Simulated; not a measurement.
Reaction (substitution at a C–C bond): `CC[CH2][SbH2]` + CH₃OH → `CCOC` + `[CH3][SbH2]`

Gas-phase electronic energies from the program, PBE0-D4/def2-TZVP geometries. CBS: MP2 limit from def2 TZ/QZ plus the TZ coupled-cluster correction, frozen cores. This one scheme is used for every species. Functionals use def2-TZVPP. Elements past krypton have def2 core potentials. For Sb outer-core shells are correlated without core-valence functions, which leaves a few kJ/mol of doubt a bond. One conformer a species, not always the lowest.

```tsv
level	ΔE (kcal/mol)
PBE0-D4	4.7
PBE	3.5
MP2/def2-TZVPP	6.5
CCSD/def2-TZVPP	4.8
```

(1) What does CCSD(T)/CBS give? (Estimate.)

Largest T1 diagnostic among the species: 0.013.

## Answers

(1) The program gave: +5.9 kcal/mol. The listed levels differ from it by -1.2, -2.4, 0.6, -1.1 kcal/mol.

In def2-TZVPP, CCSD(T) changes the Hartree–Fock value by +3.6 kcal/mol (the triples alone add +0.3 kcal/mol) and MP2 changes it by +5.0 kcal/mol. The D4 term adds +1.3 kcal/mol with B3LYP and +0.7 kcal/mol with PBE0; it sums over pairs of atoms, weighted by their polarisabilities, and B3LYP, whose exchange is more repulsive, gets the larger term.

B3LYP here is the variant with VWN-RPA as its local correlation; programs differ in this.

CCSD(T)/CBS has its own doubt, a few kJ/mol and more with outer-core shells, so smaller differences from it don't rank the levels.

Wall-clock times of runs on species here (6 to 13 atoms): PBE0-D4/def2-TZVPP single point (4 runs), 1.2 to 4.3 s each; CCSD(T)/def2-TZVPP single point (4 runs), 6.5 s to 3.1 min each. They ran on 2 to 4 threads of Intel Xeon Platinum 8259CL (where recorded). Some hosts were shared, so the times are rough. The program was a development build.
